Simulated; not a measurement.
Reactions of C2H8O2Si2, SMILES `C=C[SiH](O)[SiH2]O`.

Calculated with an electronic-structure code (gas phase, PBE0-D4/def2-TZVP geometries, no zero-point term in ΔE). CBS: MP2 limit from def2 TZ/QZ plus the TZ coupled-cluster correction, frozen cores. This one scheme is used for every species. Functionals use def2-TZVPP. B3LYP here is the variant with VWN-RPA as its local correlation; programs differ in this. Open shells (•) are unrestricted, without spin–orbit coupling. def2 core potentials past Kr. For I outer-core shells are correlated without core-valence functions, which leaves a few kJ/mol of doubt a bond. One conformer a species, not always the lowest.

```csv
reaction,ωB97M-V (kcal/mol),PBE0-D4 (kcal/mol),r2SCAN-D4 (kcal/mol),B3LYP-D4 (kcal/mol),CCSD(T)/CBS(def2) (kcal/mol)
`C=C[SiH](O)[SiH2]O` + HI → `C=C[SiH](O)I` + `O[SiH3]`,-27.9,-25.6,-27.1,-26.0,-28.0
`C=C[SiH](O)[SiH2]O` + `C=C[SiH2]N` → `C=C[SiH2]N[SiH2]O` + `C=C[SiH2]O`,-23.2,-19.1,-21.4,-21.4,-22.5
`C=C[SiH](O)[SiH2]O` + `N[SiH3]` → `C=CN[SiH3]` + `O[SiH2][SiH2]O`,9.2,7.8,7.7,8.0,10.3
`C=C[SiH](O)[SiH2]O` + H₂O → `C=C[SiH](O)O` + `O[SiH3]`,-32.9,-27.7,-31.3,-30.8,-31.1
`C=C[SiH](O)[SiH2]O` → `O[SiH2]`• + `C=C[SiH]O`•,78.1,73.6,69.5,72.6,78.5
`C=C[SiH](O)[SiH2]O` + CH₄ → `C[SiH](O)[SiH2]O` + `C=C`,0.4,0.9,0.8,1.5,0.9
`C=C[SiH](O)[SiH2]O` + H₂S → `O[SiH2]S` + `C=C[SiH2]O`,-21.3,-18.8,-20.6,-19.2,-20.4
`C=C[SiH](O)[SiH2]O` + H–F → `O[SiH2][SiH](O)F` + `C=C`,-36.3,-33.4,-36.5,-36.0,-35.0
`C=C[SiH](O)[SiH2]O` + `BCl` → `C=CBCl` + `O[SiH2][SiH2]O`,-7.0,-7.6,-8.0,-7.1,-6.6
`C=C[SiH](O)[SiH2]O` + H₂ → `O[SiH2][SiH2]O` + `C=C`,-4.0,-3.6,-3.2,-3.7,-3.6
```

Largest T1 diagnostic: 0.027, for `C=C[SiH]O`•, so its coupled-cluster energy is less sure.

Wall times of runs on species here (2 to 15 atoms): PBE0-D4/def2-TZVPP single point (24 runs), 0.05 to 6.5 s each on 2 to 4 threads, plus one NVIDIA H100 GPU for 2 of the runs; PBE0-D4/def2-TZVP vibrational analysis (21 runs), 0.15 s to 5.3 min each on 2 to 4 threads, plus one NVIDIA H100 GPU for one of the runs. They ran on various AMD EPYC and Arm Neoverse processors (where recorded). Some hosts and some GPUs were shared with other jobs. The program was a development build.
